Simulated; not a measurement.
PBE exchange is replaced step by step with exact exchange (0 % is PBE, 25 % PBE0; no dispersion term), basis def2-SVP. System: trans-[Co(NH3)2(acac)2]+ (C₁₀H₂₀CoN₂O₄⁺). The state is a singlet with charge 1. Geometry: r2SCAN-D4/def2-SVP, each spin state at its own.

Geometry of the singlet:

```
atom   x (Å)   y (Å)   z (Å)
 Co1   0.000   0.001   0.000
  N2   0.385  -1.472  -1.213
  H3  -0.017  -1.322  -2.143
  H4   0.000  -2.345  -0.842
  H5   1.397  -1.581  -1.323
  N6  -0.385   1.474   1.214
  H7   0.011   1.320   2.146
  H8  -1.397   1.589   1.318
  H9   0.008   2.345   0.846
 O10   1.805   0.035   0.539
 C11   2.252  -0.435   1.644
 C12   3.708  -0.171   1.895
 C13   1.487  -1.158   2.577
 C14   0.158  -1.560   2.347
 C15  -0.545  -2.458   3.321
 O16  -0.540  -1.225   1.326
 H17   4.054  -0.603   2.842
 H18   4.302  -0.583   1.064
 H19   3.887   0.917   1.897
 H20   1.978  -1.505   3.487
 H21   0.089  -2.727   4.174
 H22  -0.872  -3.373   2.803
 H23  -1.460  -1.961   3.682
 O24  -1.805  -0.033  -0.538
 C25  -2.252   0.434  -1.644
 C26  -3.708   0.172  -1.894
 C27  -1.486   1.154  -2.579
 C28  -0.158   1.559  -2.347
 C29   0.546   2.454  -3.323
 O30   0.539   1.226  -1.325
 H31  -4.047   0.578  -2.855
 H32  -3.897  -0.913  -1.861
 H33  -4.302   0.616  -1.079
 H34  -1.976   1.498  -3.490
 H35  -0.085   2.716  -4.181
 H36   1.466   1.960  -3.676
 H37   0.865   3.375  -2.808
```

The restricted singlet is unstable towards broken spin symmetry in Hartree–Fock (as tested in another run); at PBE with 5 % exact exchange/def2-SVP, PBE with 10 % exact exchange/def2-SVP, PBE with 15 % exact exchange/def2-SVP, PBE with 35 % exact exchange/def2-SVP and others this wasn't settled. The name describes the singlet; other states may take another shape.

```json
{"exact exchange (%)": "5", "HOMO (eV)": "-8.72", "LUMO (eV)": "-6.02", "gap (eV)": "2.70", "triplet − singlet (kJ/mol)": "94.4", "quintet − singlet (kJ/mol)": "114.9"}
{"exact exchange (%)": "10", "HOMO (eV)": "-9.08", "LUMO (eV)": "-5.78", "gap (eV)": "3.30", "triplet − singlet (kJ/mol)": "90.2", "quintet − singlet (kJ/mol)": "104.1"}
{"exact exchange (%)": "15", "HOMO (eV)": "-9.40", "LUMO (eV)": "-5.53", "gap (eV)": "3.87", "triplet − singlet (kJ/mol)": "85.8", "quintet − singlet (kJ/mol)": "93.3"}
{"exact exchange (%)": "35", "HOMO (eV)": "-10.49", "LUMO (eV)": "-4.54", "gap (eV)": "5.94", "triplet − singlet (kJ/mol)": "67.3", "quintet − singlet (kJ/mol)": "48.1"}
```

Question: Estimate the row for 50 %.

Answer: 
| exact exchange (%) | HOMO (eV) | LUMO (eV) | gap (eV) | triplet − singlet (kJ/mol) | quintet − singlet (kJ/mol) |
| --- | --- | --- | --- | --- | --- |
| 50 | -11.24 | -3.84 | 7.40 | 53.7 | 10.3 |

Run times: 15 timed runs behind this (inputs of 37 atoms) took 3.4 to 13 s of wall time each (median 6 s), on one NVIDIA H100 GPU, with 2 threads of AMD EPYC 7R13. Launch command: `dft run in.yaml --threads 2 --pin off --events-out ev --progress --plain --max-ram 22528MiB --backend cuda --devices 0, --max-vram 18GiB`. The hosts and some GPUs were shared, so the times are rough. The program was a development build.
